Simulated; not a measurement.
All-electron atom: the technetium ion Tc24+ in [Ar] 4s1 (not the ground configuration).

Calculated with a radial shooting solver on a logarithmic mesh with Libxc functionals: Dirac Kohn-Sham, BLYP, spin-unpolarised, spherical densities, point nucleus.

Energy parts (eV):
total: -106393.646
kinetic: 110976.882
electron-nucleus: -236447.739
Hartree: 21628.594
exchange-correlation: -2551.384

Orbitals (lengths in bohr, moments of r in powers of bohr; r(max) is where P^2 peaks):
| orbital | occ. | eigenvalue (eV) | r(max) |
|---|---|---|---|
| 1s1/2 | 2 | -21927.29 | 0.02228 |
| 2s1/2 | 2 | -4030.101 | 0.1259 |
| 2p1/2 | 2 | -3805.853 | 0.09789 |
| 2p3/2 | 4 | -3686.129 | 0.1017 |
| 3s1/2 | 2 | -1393.816 | 0.3503 |
| 3p1/2 | 2 | -1313.015 | 0.3338 |
| 3p3/2 | 4 | -1286.585 | 0.3413 |
| 3d3/2 | 0 | -1161.397 | 0.2738 |
| 3d5/2 | 0 | -1155.559 | 0.2758 |
| 4s1/2 | 1 | -683.9042 | 0.7316 |
| 4p1/2 | 0 | -650.9258 | 0.7297 |
| 4p3/2 | 0 | -641.9512 | 0.7412 |

The highest occupied level is 4s1/2 at -683.90 eV. The configuration is held as typed, so some empty levels lie below it. The density falls to 0.001 e/bohr^3 at r = 1.47 bohr.

Timing: the run behind this took 0.11 s (wall time) on one thread (processor not recorded).
